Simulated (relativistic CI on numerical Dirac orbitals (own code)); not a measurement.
**Line list: Electric-dipole lines, U IV**

Computed by Dirac-Coulomb-Breit CI, KLI orbitals optimised for each configuration, model QED (radiative potential, 1s self-energy scaled to tabulated hydrogen-like ionisation energies), valence Slater integrals scaled by 0.85, P86 correlation energy added to each configuration (own radial code, finite nucleus).

Configuration list (outside the closed core [Rn]): 5f3, 5f2 6d, 5f 6d2, 5f2 7s, 5f2 7p, 5f 6d 7s, 5f2 5g, 5f 7s2, 5f2 8s, 5f 6d 7p, 5f2 7d, 5f2 6f, 5f 6d 6f, 5f2 8p, 5f 6f2, 5f 7s 7p. Levels of other configurations are missing.

| λ vac (Å) | Lower | Upper | A (s⁻¹) | gf | Branching (%) |
| --- | --- | --- | --- | --- | --- |
| 1606.2 | 5f2 6d 4K_11/2 [26] | 5f 6d2 2H°_9/2 [197] | 6.50e+07 | 2.51e-01 | 17.9 |
| 1641.9 | 5f2 6d 4K_11/2 [26] | 5f2 7p 4I°_9/2 [194] | 5.81e+08 | 2.35e+00 | 43.5 |
| 1702.9 | 5f2 6d 4I_9/2 [29] | 5f2 7p 4I°_9/2 [194] | 3.00e+08 | 1.31e+00 | 22.5 |
| 1734.9 | 5f2 6d 4I_9/2 [29] | 5f2 7p 2G°_7/2 [191] | 2.13e+08 | 7.69e-01 | 24.5 |
| 1765.1 | 5f2 6d 4G_5/2 [33] | 5f2 7p 2G°_7/2 [191] | 7.08e+07 | 2.65e-01 | 8.2 |
| 1781.4 | 5f2 6d 4I_9/2 [29] | 5f 6d2 2G°_9/2 [184] | 3.61e+07 | 1.72e-01 | 17.6 |
| 1791.9 | 5f2 6d 4H_7/2 [36] | 5f 6d2 4G°_5/2 [192] | 9.81e+07 | 2.83e-01 | 31.5 |
| 1818.4 | 5f2 6d 4G_7/2 [42] | 5f 6d2 4G°_7/2 [196] | 4.71e+07 | 1.87e-01 | n/a |
| 1822.5 | 5f2 6d 4H_7/2 [36] | 5f2 7p 2G°_7/2 [191] | 1.05e+08 | 4.18e-01 | 12.1 |
| 1843.9 | 5f2 6d 4G_7/2 [42] | 5f 6d2 4F°_5/2 [195] | 8.52e+07 | 2.61e-01 | 23.0 |
| 1942.7 | 5f2 6d 4H_7/2 [50] | 5f 6d2 4G°_7/2 [196] | 4.53e+07 | 2.05e-01 | n/a |
| 1943.5 | 5f3 4I°_9/2 [1] | 5f2 6d 2H_9/2 [106] | 2.00e+05 | 1.14e-03 | n/a |
| 1991.2 | 5f2 6d 2H_11/2 [41] | 5f 6d2 2G°_9/2 [179] | 5.51e+07 | 3.28e-01 | 30.9 |
| 1996.5 | 5f2 6d 4H_7/2 [50] | 5f 6d2 4G°_5/2 [192] | 5.05e+07 | 1.81e-01 | 16.2 |
| 2034.6 | 5f2 6d 4H_7/2 [50] | 5f2 7p 2G°_7/2 [191] | 1.13e+08 | 5.62e-01 | 13.0 |
| 2101.1 | 5f2 6d 2H_9/2 [57] | 5f2 7p 4I°_9/2 [194] | 4.60e+07 | 3.04e-01 | 3.4 |
| 2159.9 | 5f2 6d 4G_5/2 [58] | 5f2 7p 2G°_7/2 [191] | 8.51e+07 | 4.76e-01 | 9.8 |
| 2580.2 | 5f2 7s 4H_7/2 [92] | 5f2 7p 4I°_9/2 [194] | 1.63e+08 | 1.62e+00 | 12.2 |
| 2643.9 | 5f2 7s 2H_9/2 [96] | 5f2 7p 4I°_9/2 [194] | 9.26e+07 | 9.70e-01 | 6.9 |
| 2654.5 | 5f2 7s 4H_7/2 [92] | 5f2 7p 2G°_7/2 [191] | 4.97e+07 | 4.20e-01 | 5.7 |
| 2722.1 | 5f2 7s 2H_9/2 [96] | 5f2 7p 2G°_7/2 [191] | 8.23e+07 | 7.31e-01 | 9.5 |
| 2780.6 | 5f2 6d 4F_9/2 [101] | 5f2 7p 2G°_7/2 [191] | 1.92e+07 | 1.78e-01 | 2.2 |

Terms are leading LS components. Brackets give the number of a level in order of energy, since labels repeat. The list gives strong lines, with weight on those to low levels, without lines whose two gauges differ by over a factor of 2.5, among the lowest 200 of 1357 levels, so that lines to higher ones, which can be the strongest, are missing, and without lines across small gaps between configurations, and without 3 lines that miss the measured interval by over 3.5 %, start from a term whose rates miss tabulated ones by over 60 %, have gauges far apart or, lacking measured levels, span too small a gap for the errors found; lines with a level outside our table were not tested and can miss by more. Levels whose partners in the same complex of configurations lie outside the list can be far off, and so can their lines. Rates are taken at the computed energies, electric ones in the length gauge.

For a near-neutral ion this model can misplace configurations by up to about 10,000 cm⁻¹ (more where the count of f electrons changes) and terms by 10 to 25 % of their spread. Rates follow the energies as ν³ (E1, M1) or ν⁵ (E2), so they and the lifetimes can be off by large factors. The fine structure of a lone outer electron comes out too small, for d and f at times inverted, and misplaced configurations move strength between like terms.

LS names give the leading component of a level, which can be under half, so a name can repeat, a term be missing and a line seem to break the LS rules.

Time and hardware: the calculation behind this took 2.9 s of wall time on one thread (processor not recorded).
